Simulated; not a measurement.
The same redistribution along the group Mg, Zn, Cd.

Computed with an electronic-structure code on PBE0-D4/def2-TZVP structures; ΔE is electronic, products minus reactants. CBS: MP2 limit from def2 TZ/QZ plus the TZ coupled-cluster correction, frozen cores. DFT in def2-TZVPP. def2 core potentials past Kr. For Cd, Mg, Sn outer-core shells are correlated without core-valence functions, which leaves a few kJ/mol of doubt a bond. Scalar relativity is left out up to krypton. One conformer a species, not always the lowest.

```tsv
reaction	LDA (SPW92) (kcal/mol)	PBE-D4 (kcal/mol)	MP2/CBS(def2) (kcal/mol)
`C[S][Mg][F]` + `[SiH3][O][Sn][Cl]` → `[F][Mg][Cl]` + `C[S][Sn][O][SiH3]`	-11.1	-10.1	-10.7
`C[S][Zn][F]` + `[SiH3][O][Sn][Cl]` → `[F][Zn][Cl]` + `C[S][Sn][O][SiH3]`	0.0	0.9	-0.2
`C[S][Cd][F]` + `[SiH3][O][Sn][Cl]` → `[F][Cd][Cl]` + `C[S][Sn][O][SiH3]`	2.3	2.6	3.0
```

Task: Give the CCSD(T)/CBS values in the same order. (Estimate.)

Result: the program gave: -10.3, -0.6, 1.8 kcal/mol.

Largest T1 diagnostic: 0.016, for `C[S][Sn][O][SiH3]`.

Wall times of runs on species here: PBE0-D4/def2-TZVP vibrational analysis (7 runs), 5.5 s to 2.8 min each. They ran on 2 to 4 threads of Arm Neoverse V1 or Arm Neoverse V2 (where recorded). Some shared hosts; development build.
